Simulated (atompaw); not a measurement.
**Sr (Z = 38): PAW (atompaw) pseudisation with PBE, scalar-relativistic reference atom.**

atompaw 4.2.0.5 was run on this input:

```
Sr 38
GGA-PBE scalarrelativistic loggrid 1500 logderivrange -2 5 176
5 5 4 0 0 0
5 1 0
4 2 0
0 0 0
c
c
c
c
v
c
c
c
v
c
v
2
3.00 2.90 2.70 2.10
y
1.3
n
y
0.45
n
y
1.5
n
bloechl sinc
3 0 troulliermartins
PWSCFOUT
UPFDX 0.0125d0 UPFXMIN -7.d0 UPFZMESH 38.d0
END
```

Command:

```bash
atompaw < Sr.input > Sr.log
```

Output (summary file):

```
[... start of the log left out ...]
   Valence                  :     -210.36012923116280

 PAW parameters:
       lmax =            2
         rc =    2.9997982665051386
        irc =         1115
   rc_shape =    2.9240162323956866
    rc_vloc =    2.7079636743545499
    rc_core =    2.1145709358739251
   Vloc: Norm-conserving Troullier-Martins with l= 3;e=   0.0000E+00
   Projector type: Bloechl + Gram-Schmidt ortho.
   Sinc^2 compensation charge shape zeroed at   2.9240E+00

 Number of basis functions     6
 No.   n  nodes  l      Energy         Cp coeff         Occ
  1    5    4    0   -0.2591732E+00 -0.1376537E+02  0.2000000E+01
  2  999    5    0    0.1300000E+01 -0.4898496E+01  0.0000000E+00
  3    5    3    1   -0.9439565E-01 -0.3052871E+02  0.0000000E+00
  4  999    4    1    0.4500000E+00 -0.1617070E+01  0.0000000E+00
  5    4    1    2   -0.9418306E-01 -0.6477132E+00  0.0000000E+00
  6  999    2    2    0.1500000E+01 -0.5881606E+00  0.0000000E+00

 Eigenvalues of overlap operator (in the basis of projectors):
    1       -4.13827245E-02
    2        4.96010539E-02
    3        3.34675108E-01
    4        4.58403555E+00
    5        1.84915776E+01
    6        4.05770259E+02

The overlap operator has at least one negative eigenvalue!
It might be not positive definite...
Program is stopping.
This probably means that your projectors are too similar
or that your PAW basis is incomplete.
Advice: try to change your input parameters (f.i. : reference energies).
```

The run stopped because the overlap operator built from these waves and projectors is not positive definite.

The run took about 4.8 s on one core of a shared server CPU.
